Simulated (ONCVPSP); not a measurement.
Building the ONCV potential for Er (Z = 68) (LDA (Perdew-Zunger), scalar-relativistic).

- Element: Er (Z = 68)
- Generator: ONCVPSP 4.0.1
- Type: optimised norm-conserving Vanderbilt (ONCV)
- Functional: LDA (Perdew-Zunger)
- Relativity: scalar-relativistic
- Frozen core: [Kr] 4d10 5s2
- Valence charge: 20
- Reference configuration: 4f12 5p6 6s2
- Partial waves: 6s: rc 3.50 bohr, ncon 4, nbas 8, qcut 1.9 1/bohr, 2 projectors, debl 3.4 Ha; 5p: rc 1.50 bohr, ncon 3, nbas 6, qcut 6 1/bohr, 2 projectors, debl 3.2 Ha; d scattering state at 0.3 Ha: rc 2.75 bohr, ncon 4, nbas 7, qcut 4 1/bohr, 2 projectors, debl 1.2 Ha; 4f: rc 0.85 bohr, ncon 3, nbas 8, qcut 21.4 1/bohr, local
- Local potential: the f channel
- Core correction: polynomial model core, fcfact 0.4

In the d channel the program set the typed energies aside and used 0.050, 1.250 Ha.

All-electron outer shells of the reference configuration (LDA (Perdew-Zunger), scalar-relativistic, ld1.x):

```json
{"shell": "5p", "level (eV)": "-26.52", "outermost node (bohr)": "0.65", "outermost maximum (bohr)": "1.28"}
{"shell": "6s", "level (eV)": "-3.99", "outermost node (bohr)": "1.52", "outermost maximum (bohr)": "3.30"}
{"shell": "4f", "level (eV)": "-3.35", "outermost node (bohr)": "–", "outermost maximum (bohr)": "0.51"}
```

**Question.** Estimate the cutoffs (Ha) at which the residual kinetic energy of the hardest occupied pseudo-wave falls to 1 and 0.1 mHa per electron.

**Answer.** 178 Ha and 207 Ha.

**Question.** Does the potential have ghost states?

**Answer.** Ghosts flagged at negative energy: s at -969.4 eV, s at -195.8 eV, p at -473.2 eV, d at -302.1 eV; GHOST(+) flagged for s at 86.6 eV. A true bound ghost makes a file unfit for plane-wave use.

**Question.** Which valence shell sets the plane-wave cutoff?

**Answer.** 4f: 178 Ha for 1 mHa per electron, against 17 Ha for 5p.

Tests left out (the all-electron energies of this program are off by 10 to 40 meV for near-neutral 4f atoms).

Timing: the ONCVPSP run behind this needed 4.9 s on one thread (processor not recorded).
